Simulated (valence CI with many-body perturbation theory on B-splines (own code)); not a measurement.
Rn LIV: what the settings do

Computed by configuration interaction combined with many-body perturbation theory (CI+MBPT): five valence electrons over a frozen Dirac-Fock core [Ar] 3d10, radial functions for each j: 6 s, 6 p, 5 d, 3 f, 1 g, with the one-electron correlation potential Σ1 (screened to all orders), the two-electron term Σ2, the three-electron term Σ3, Breit, model QED; selected single and double excitations, second order for the rest, scaled by the run's own slope (own B-spline code, finite nucleus).

No measured spectrum was set against this ion. As an estimate, large intervals hold to a few tenths of a per cent, small ones and those within an open d or f shell to about a per cent. Among the levels kept, up to 380 cm⁻¹ of a level comes from second order outside the variational space, and about a tenth of that is noise between levels of different J, which matters for small intervals.

The reference run has the lowest level (4s^2 4p1/2^2 4p3/2) J=3/2 and an ionisation energy of 3151.02 eV. Its largest variational space holds 10000 state functions.

Levels are named by their leading jj configuration (3d3/2^4 stands for four electrons in 3d with j = 3/2), which in mixed levels can hold well under half, so a name can repeat and another be missing. Letters in brackets count levels of one name in rising energy.

Changed runs:
A. averaging of valence orbitals over low configurations on → off
B. highest l in the core sums 6 → 5
C. size limit of the variational space 10000 → 6000; factor on the speed of light 1 → 100; QED terms on → off
D. highest l in the core sums 6 → 1 (bad on purpose)

Excitation energies of the reference run in cm⁻¹, and shifts in cm⁻¹:

| Level | Reference | A | B | D |
| --- | --- | --- | --- | --- |
| (4s^2 4p1/2^2 4d3/2) J=3/2 | 1594200 | +23 | -120 | +3961 |
| (4s^2 4p1/2 4p3/2^2) J=3/2 | 1665320 | +2.1 | +33 | -4065 |
| (4s^2 4p1/2 4p3/2^2) J=5/2 | 1719350 | +2.3 | +32 | -3528 |
| (4s^2 4p1/2 4p3/2^2) J=1/2 | 1788580 | -3.3 | +31 | -2892 |
| (4s^2 4p1/2^2 4d5/2) J=5/2 | 2024740 | +26 | -111 | +5917 |
| (4s 4p1/2^2 4p3/2^2) J=5/2 | 2723350 | +12 | +70 | -2392 |
| (4s 4p1/2^2 4p3/2^2) J=1/2 | 2874930 | +5.0 | +66 | +49 |
| (4s 4p1/2^2 4p3/2^2) J=3/2 | 2890900 | +8.8 | +60 | +2385 |
| (4s^2 4p1/2 4p3/2 4d3/2) J=5/2 [a] | 3249720 | +25 | -87 | -207 |
| (4s^2 4p1/2 4p3/2 4d3/2) J=3/2 [a] | 3257010 | +23 | -84 | +451 |
| (4s^2 4p1/2 4p3/2 4d3/2) J=1/2 [a] | 3257860 | +23 | -86 | +155 |
| (4s^2 4p1/2 4p3/2 4d3/2) J=7/2 | 3305880 | +28 | -88 | +175 |
| Ionisation energy (eV) | 3151.02 | -7e-05 | +0.011 | -1.57 |

Run C ends with another lowest level, (4s^2 4p1/2 4p3/2^2) J=3/2, and an ionisation energy of 3105.52 eV.

Cost: 5 timed runs behind this took 24 to 37 s of wall time each (median 35 s), on one thread of Arm Neoverse V1. The hosts were shared, so the times are rough.
